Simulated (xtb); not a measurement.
xtb input (GFN2-xTB):

```bash
xtb mol.xyz --gfn 2 --ohess tight --chrg 0 --uhf 1
```
mol.xyz:
```
15

C     -2.53389899    -0.10447536     0.00416545
C     -1.12711324    -0.43537654    -0.50893626
C     -0.04703274     0.16942898     0.35453448
C      1.30211646    -0.14787567    -0.15265618
C      2.37124304     0.45477614     0.67237368
O      2.18904684     1.13141193     1.67899719
H     -3.31946590    -0.62296076    -0.61524587
H     -2.70071339     0.95654916    -0.02708902
H     -1.04004716    -1.59492839    -0.51164818
H     -1.02846821    -0.08583063    -1.54813050
H     -0.17474519    -0.18192742     1.35675403
H     -0.20008804     1.28303416     0.35554393
H      1.44691500    -1.21632821    -0.15716140
H      1.44025692     0.20379366    -1.15503964
H      3.41727142     0.23187794     0.36167493
```

Output:

```
           -------------------------------------------------
          |                Calculation Setup                |
           -------------------------------------------------

           -------------------------------------------------
          |                 G F N 2 - x T B                 |
           -------------------------------------------------

        Reference                      10.1021/acs.jctc.8b01176
      * Hamiltonian:
        H0-scaling (s, p, d)           1.850000    2.230000    2.230000
        zeta-weighting                 0.500000
      * Dispersion:
        s8                             2.700000
        a1                             0.520000
        a2                             5.000000
        s9                             5.000000
      * Repulsion:
        kExp                           1.500000    1.000000
        rExp                           1.000000
      * Coulomb:
        alpha                          2.000000
        third order                    shell-resolved
        anisotropic                    true
        a3                             3.000000
        a5                             4.000000
        cn-shift                       1.200000
        cn-exp                         4.000000
        max-rad                        5.000000

          ...................................................
          :                      SETUP                      :
          :.................................................:
          :  # basis functions                  33          :
          :  # atomic orbitals                  33          :
          :  # shells                           21          :
          :  # electrons                        35          :
          :  max. iterations                   250          :
          :  Hamiltonian                  GFN2-xTB          :
          :  restarted?                      false          :
          :  GBSA solvation                  false          :
          :  PC potential                    false          :
          :  electronic temp.          300.0000000     K    :
          :  accuracy                    1.0000000          :
          :  -> integral cutoff          0.2500000E+02      :
          :  -> integral neglect         0.1000000E-07      :
          :  -> SCF convergence          0.1000000E-05 Eh   :
          :  -> wf. convergence          0.1000000E-03 e    :
          :  Broyden damping             0.4000000          :
          :  net charge                          0          :
          :  unpaired electrons                  1          :
          ...................................................

 iter      E             dE          RMSdq      gap      omega  full diag
   1    -19.4047748 -0.194048E+02  0.428E+00    3.00       0.0  T
   2    -19.4575362 -0.527614E-01  0.220E+00    2.06       1.0  T
   3    -19.4629020 -0.536585E-02  0.148E+00    2.28       1.0  T
   4    -19.4681500 -0.524795E-02  0.197E-01    1.73       1.0  T
   5    -19.4683351 -0.185079E-03  0.879E-02    1.78       1.0  T
   6    -19.4683544 -0.193431E-04  0.382E-02    1.81       1.0  T
[...]
   6 C    6 C           3     1.5094978     1.5313350     1.4722787
   6 C    8 O           1     1.1975820     1.1975820     1.1975820

           -------------------------------------------------
          |               Frequency Printout                |
           -------------------------------------------------
 projected vibrational frequencies (cm⁻¹)
eigval :       -0.00    -0.00     0.00     0.00     0.00     0.00
eigval :       17.31    63.81   101.80   136.33   164.38   289.01
eigval :      394.79   449.39   667.88   686.92   761.74   867.49
eigval :      920.68   959.11  1035.57  1084.87  1094.79  1126.66
eigval :     1149.06  1218.49  1245.63  1259.01  1313.82  1355.95
eigval :     1381.21  1400.71  1434.19  1456.02  1490.70  1793.75
eigval :     2733.40  2795.41  2937.71  2939.27  2959.58  2992.52
Molecule has no symmetry elements
It seems to be the C1 point group
eigval :     3004.93  3140.42  3183.41
 reduced masses (amu)
   1: 12.24   2: 10.65   3: 10.31   4: 12.15   5:  9.39   6: 12.07   7:  1.29   8:  8.32
   9:  7.86  10: 11.78  11:  6.22  12: 10.68  13:  8.03  14:  4.86  15: 11.26  16:  2.56
  17:  2.79  18:  3.67  19:  4.56  20:  8.97  21:  7.07  22:  6.30  23:  7.02  24:  6.33
  25:  8.43  26:  3.60  27:  4.08  28:  1.93  29:  4.86  30:  5.35  31:  2.78  32:  3.09
  33:  2.16  34:  1.79  35:  1.91  36: 13.43  37:  1.68  38:  1.74  39:  1.66  40:  1.95
  41:  1.49  42:  2.00  43:  1.50  44:  1.44  45:  2.14
 IR intensities (km·mol⁻¹)
   1:  1.24   2:  0.93   3:  0.41   4:  1.97   5:  2.70   6:  2.28   7:  0.81   8:  1.22
   9:  1.01  10:  4.33  11:  0.57  12:  2.89  13:  6.24  14: 44.43  15: 11.16  16:  9.46
  17:  4.73  18:  3.65  19:  2.35  20: 19.79  21:  4.38  22:  2.75  23:  3.19  24:  6.59
  25:  5.09  26:  4.41  27: 18.43  28:  0.69  29: 13.53  30: 10.49  31: 20.94  32:  0.65
  33: 18.32  34:  3.66  35:  0.95  36:295.01  37:169.22  38: 35.61  39: 29.48  40: 15.36
  41: 20.45  42: 37.74  43: 24.54  44: 21.56  45: 36.45
 Raman intensities (Ä⁴*amu⁻¹)
   1:  0.00   2:  0.00   3:  0.00   4:  0.00   5:  0.00   6:  0.00   7:  0.00   8:  0.00
   9:  0.00  10:  0.00  11:  0.00  12:  0.00  13:  0.00  14:  0.00  15:  0.00  16:  0.00
  17:  0.00  18:  0.00  19:  0.00  20:  0.00  21:  0.00  22:  0.00  23:  0.00  24:  0.00
  25:  0.00  26:  0.00  27:  0.00  28:  0.00  29:  0.00  30:  0.00  31:  0.00  32:  0.00
  33:  0.00  34:  0.00  35:  0.00  36:  0.00  37:  0.00  38:  0.00  39:  0.00  40:  0.00
  41:  0.00  42:  0.00  43:  0.00  44:  0.00  45:  0.00
 output can be read by thermo (or use thermo option).
 writing <g98.out> molden fake output.
 recommended (thermochemical) frequency scaling factor: 1.0
           -------------------------------------------------
          |             Thermodynamic Functions             |
           -------------------------------------------------

c1  symmetry found (for desy threshold:  0.10E+00) used in thermo

          ...................................................
          :                      SETUP                      :
          :.................................................:
          :  # frequencies                          39      :
          :  # imaginary freq.                       0      :
          :  linear?                             false      :
          :  only rotor calc.                    false      :
          :  symmetry                               c1      :
          :  rotational number                       1      :
          :  scaling factor                  1.0000000      :
          :  rotor cutoff                   50.0000000 cm⁻¹ :
          :  imag. cutoff                  -20.0000000 cm⁻¹ :
          :.................................................:

    mode    ω/cm⁻¹     T·S(HO)/kcal·mol⁻¹    T·S(FR)/kcal·mol⁻¹   T·S(vib)
   ------------------------------------------------------------------------
       1     17.31    -2.06338 (  1.42%)    -1.36956 ( 98.58%)    -1.37939
       2     63.81    -1.29273 ( 72.62%)    -0.98400 ( 27.38%)    -1.20820
       3    101.80    -1.01953 ( 94.50%)    -0.84572 (  5.50%)    -1.00997
       4    136.33    -0.85115 ( 98.22%)    -0.75926 (  1.78%)    -0.84952
       5    164.38    -0.74501 ( 99.15%)    -0.70385 (  0.85%)    -0.74466
       6    289.01    -0.44118 ( 99.91%)    -0.53674 (  0.09%)    -0.44127
   ------------------------------------------------------------------------

   temp. (K)  partition function   enthalpy   heat capacity  entropy
                                   cal/mol     cal/K/mol   cal/K/mol   J/K/mol
 298.15  VIB   972.                 3422.448     19.554     22.534
         ROT  0.180E+06              888.752      2.981     27.030
         INT  0.175E+09             4311.201     22.535     49.564
         TR   0.760E+27             1481.254      4.968     39.220
         TOT                        5792.4547    27.5027    88.7837   371.4708

       T/K    H(0)-H(T)+PV         H(T)/Eh          T*S/Eh         G(T)/Eh
Note: The following floating-point exceptions are signalling: IEEE_UNDERFLOW_FLAG IEEE_DENORMAL
normal termination of xtb
   ------------------------------------------------------------------------
    298.15    0.923086E-02    0.132269E+00    0.421840E-01    0.900855E-01
   ------------------------------------------------------------------------

         :::::::::::::::::::::::::::::::::::::::::::::::::::::
         ::                  THERMODYNAMIC                  ::
         :::::::::::::::::::::::::::::::::::::::::::::::::::::
         :: total free energy         -19.157885850092 Eh   ::
         ::.................................................::
         :: total energy              -19.247971331418 Eh   ::
         :: zero point energy           0.123038598834 Eh   ::
         :: G(RRHO) w/o ZPVE           -0.032953117508 Eh   ::
         :: G(RRHO) contrib.            0.090085481326 Eh   ::
         :::::::::::::::::::::::::::::::::::::::::::::::::::::

optimized geometry written to: xtbopt.xyz

           -------------------------------------------------
          | TOTAL ENERGY              -19.247971331418 Eh   |
          | TOTAL ENTHALPY            -19.115701868456 Eh   |
          | TOTAL FREE ENERGY         -19.157885850092 Eh   |
          | GRADIENT NORM               0.000606844947 Eh/α |
          | HOMO-LUMO GAP               1.250487997323 eV   |
           -------------------------------------------------

------------------------------------------------------------------------
------------------------------------------------------------------------
 total:
 SCF:
 ANC optimizer:
 analytical hessian:
```
